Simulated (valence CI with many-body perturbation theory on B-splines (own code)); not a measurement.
## Rf LXVI: magnetic and hyperfine properties of the levels

Computed by valence CI with perturbative core correlation (CI+MBPT): three valence electrons over a frozen Dirac-Fock core [Kr], a basis of 9 s, 9 p, 10 d, 8 f, 5 g, 3 h, 1 i functions for each j, with the one-electron correlation potential Σ1 (screened to all orders), the two-electron term Σ2, the three-electron term Σ3, Breit, model QED; selected single and double excitations, second order for the rest (own B-spline code, finite nucleus).

No measured spectrum was set against this ion. As an estimate, large intervals hold to a few tenths of a per cent, small ones and those within an open d or f shell to about a per cent. The list stops below the first excitations out of the core. Only levels of the ground parity were solved; by the run's estimate the other parity begins above the list, which can be wrong where configurations are misplaced.

A/g_I is the dipole constant over the nuclear g factor μ/I (μ in nuclear magnetons, uniformly magnetised nucleus), B/Q the quadrupole constant per barn. Both hold the static response of the core; the bare values leave it out. Large factors of s and p1/2 electrons are usually good to 5 to 10 %; those of open d and f shells near neutrality can be off by tens of per cent, and small factors of p3/2, d and f electrons come from cancelling terms and can be off by a factor of two or in sign, in half-filled shells by more. B is blank for J = 1/2, where it vanishes, and for nearly pure S terms. Energies count from the lowest level.

Levels are named by their leading jj configuration (3d3/2^4 stands for four electrons in 3d with j = 3/2), which in mixed levels can hold well under half, so a name can repeat and another be missing. Letters in brackets count levels of one name in rising energy.

| Level | E (cm⁻¹) | g | A/g_I (MHz) | A/g_I bare | B/Q (MHz/b) | B/Q bare |
| --- | --- | --- | --- | --- | --- | --- |
| (4d3/2^3) J=3/2 | 0 | 0.761 | 116000 | 114000 | -89400 | -86900 |
| (4d3/2^2 4d5/2) J=5/2 [a] | 845330 | 1.060 | 62800 | 63300 | -49400 | -48300 |
| (4d3/2^2 4d5/2) J=3/2 | 872330 | 1.147 | 49300 | 50600 | -9920 | -9540 |
| (4d3/2^2 4d5/2) J=9/2 | 897570 | 1.019 | 72600 | 72900 | 89500 | 85800 |
| (4d3/2^2 4d5/2) J=7/2 | 901100 | 1.026 | 70400 | 70700 | 38300 | 36700 |
| (4d3/2^2 4d5/2) J=1/2 | 901420 | 1.762 | -61900 | -55400 |  |  |
| (4d3/2^2 4d5/2) J=5/2 [b] | 1025900 | 1.193 | 41500 | 43300 | 146000 | 141000 |
| (4d3/2 4d5/2^2) J=7/2 | 1734300 | 1.141 | 47300 | 48500 | -20800 | -20300 |
| (4d3/2 4d5/2^2) J=9/2 | 1762600 | 1.125 | 52300 | 53400 | 16500 | 15300 |
| (4d3/2 4d5/2^2) J=3/2 | 1783800 | 1.088 | 60900 | 61800 | -77800 | -75100 |

Timing: the run behind this took 60 s (wall time) on one thread of Arm Neoverse V1. The host was shared with other jobs, which can slow a run.
